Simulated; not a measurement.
I+, 52 electrons, occupied as [Kr] 4d10 5s2 5p4 (the NIST ground configuration). All-electron calculation, Dirac Kohn-Sham, PBEsol, spin-unpolarised, spherical densities, point nucleus; open shells are shared between the two j in proportion to 2j + 1; speed of light set to 171.295 atomic units (1.25 times the physical value, a model run). Program: a radial shooting solver on a logarithmic mesh with Libxc functionals.

Normalised radial functions P(r) = r R(r) (large component), r in bohr:

r           4d3/2    4d5/2    5p3/2
0.004547   0.0002   0.0002   0.0047
0.006065   0.0005   0.0004   0.0080
0.008089   0.0011   0.0009   0.0134
0.0107     0.0024   0.0021   0.0218
0.01428    0.0051   0.0046   0.0349
0.01904    0.0108   0.0100   0.0542
0.02519    0.0222   0.0208   0.0795
0.0336     0.0449   0.0426   0.1108
0.04481    0.0872   0.0836   0.1409
0.0593     0.1576   0.1525   0.1558
0.07909    0.2692   0.2625   0.1355
0.1055     0.4166   0.4089   0.0596
0.1396     0.5598   0.5531  -0.0639
0.1861     0.6262   0.6236  -0.1916
0.2483     0.4995   0.5041  -0.2242
0.3285     0.1260   0.1380  -0.0924
0.4381    -0.4418  -0.4257   0.1649
0.5844    -0.9555  -0.9423   0.3500
0.7794    -1.1495  -1.1450   0.2603
1.031     -0.9757  -0.9797  -0.0886
1.375     -0.6063  -0.6141  -0.5014
1.835     -0.2750  -0.2814  -0.7302
2.427     -0.0901  -0.0933  -0.6859
3.237     -0.0182  -0.0192  -0.4520
4.318     -0.0020  -0.0022  -0.2061
5.713     -0.0001  -0.0001  -0.0643
7.62      0.0000  0.0000  -0.0114

4d3/2: eigenvalue -61.237 eV, 1 radial node at r = 0.352 bohr, <r> = 0.914 bohr, 90 % of the charge inside 1.39 bohr. 4d5/2: eigenvalue -60.132 eV, 1 radial node at r = 0.355 bohr, <r> = 0.921 bohr, 90 % of the charge inside 1.40 bohr. 5p3/2: eigenvalue -15.151 eV, 3 radial nodes at r = 0.122, 0.367, 0.971 bohr, <r> = 2.34 bohr, 90 % of the charge inside 3.46 bohr.

Time and hardware: the run behind this needed 0.18 s (wall time) on one thread (processor not recorded).
